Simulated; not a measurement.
Values are calculated unless marked as measured or tabulated.
Q: The mean radii <r> (bohr) of the occupied orbitals of an atom or ion are listed with their occupations. Code: a radial shooting solver on a logarithmic mesh with Libxc functionals. Model: scalar-relativistic Kohn-Sham, PBEsol, spin-polarised, spherical densities, finite nucleus; Fermi nuclear charge, rms radius of each element as measured or else 0.836 A^(1/3) + 0.57 fm.

| orbital | occ. | <r> |
|---|---|---|
| 1s up | 1 | 0.01552 |
| 1s down | 1 | 0.01552 |
| 2s up | 1 | 0.06420 |
| 2s down | 1 | 0.06423 |
| 2p up | 3 | 0.05823 |
| 2p down | 2 | 0.05827 |

Name the element and its charge. Open shells, if any, are filled with parallel spins first.

A: Z = 84, polonium, charge +75: Po75+ in [He] 2s2 2p5. The 1s radius gives Z: for a bare nucleus <r> = (2 gamma + 1)/(2Z) with gamma = sqrt(1 - (Z/c)^2), 0.01536 bohr for Z = 84, and screening makes it slightly larger (0.01552 here). The occupations add up to 9, and the charge is Z minus that.

Timing: the calculation behind this took 0.08 s (wall time) on one thread (processor not recorded).
